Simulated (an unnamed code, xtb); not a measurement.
**CH2Cl2FGe+: which of two structures lies lower**

We compare X, `F[CH2][Ge+]([Cl])[Cl]`, a singlet, with Y, a singlet given by its coordinates. Both are gas-phase species (loosely bound parts included), relaxed with B3LYP-D3(BJ)/def2-SVP; the shapes shown needn't be the lowest conformers.

X (Å):

```xyz
7

C    -1.3578   -1.0530    1.7529
Cl   -0.3210   -3.3394   -0.8200
Cl   -2.2345   -0.4752   -1.6647
F    -2.0507    0.0858    1.8420
Ge   -1.3037   -1.6084   -0.1805
H    -1.8386   -1.8913    2.2894
H    -0.3019   -0.9383    2.0588
```

Y (Å):

```xyz
7

C     0.5078   -0.0341   -1.0389
Cl   -1.0434    0.8558   -0.8027
Cl    0.8288   -1.0839    0.3925
F     0.8677    1.9217    1.5719
Ge   -0.4484    0.8589    1.9084
H     1.3184    0.6977   -1.1209
H     0.4079   -0.6748   -1.9222
```

Close contacts (Å): C1–Cl2 1.80, C1–Cl3 1.80, Cl2–Ge5 2.78, Cl3–Ge5 2.78, F4–Ge5 1.72, C1–H6 1.10, C1–H7 1.10.

Energies in hartree; the thermal terms are from B3LYP-D3(BJ)/def2-SVP harmonic frequencies (ideal gas, rigid rotor, one conformer each, 298.15 K, 1 atm) and include the zero-point energy:

```
                               X            Y
E, CCSD(T)/def2-SVP  −3132.786077  −3132.787218
    E, MP2/def2-SVP  −3132.731538  −3132.730224
  E, MP2/def2-TZVPP  −3133.708596  −3133.707581
  zero-point energy      0.032343      0.032156
       H(298 K) − E      0.040349      0.040247
       G(298 K) − E     −0.001751     −0.001764
```

Question: Correct the CCSD(T) difference for the basis set by the MP2 change, then work out ΔE, ΔE₀, ΔH and ΔG for X → Y in kJ/mol (1 Eh = 2625.50 kJ/mol) and the equilibrium ratio [Y]/[X].

Answer: 1. Differences Y − X: CCSD(T) −0.001141, MP2 in the small set +0.001314, MP2 in the large set +0.001015 Eh.
2. ΔE = −0.001141 + (+0.001015 − (+0.001314)) = −0.001440 Eh = −3.78 kJ/mol.
3. ΔE₀ = ΔE + ΔZPE = −0.001440 + (−0.000187) Eh = −4.27 kJ/mol.
4. ΔH = ΔE + (−0.000102) Eh = −4.05 kJ/mol.
5. ΔG = ΔE + (−0.000013) Eh = −3.81 kJ/mol, so ΔS = (ΔH − ΔG)/T = −0.8 J/(mol K).
6. kT = 0.9442 mEh, so K = [Y]/[X] = exp(−ΔG/kT) = exp(+1.54) ≈ 4.7.

The two are too close for this level to say which is favoured. An error of 4 kJ/mol in ΔG would change K by a factor of 5. Mirror images and further conformers aren't counted.

Other levels gave ΔE = −20.0 (B3LYP-D3(BJ)/def2-SVP); +19.1 (HF/def2-SVP); +3.4 (MP2/def2-SVP); −3.0 (CCSD(T)/def2-SVP) kJ/mol. The correlated steps freeze 21 core orbitals; the filled d shell of Ge is correlated, in a basis made for valence electrons. Programs: unnamed code.

The unnamed code was a development build.
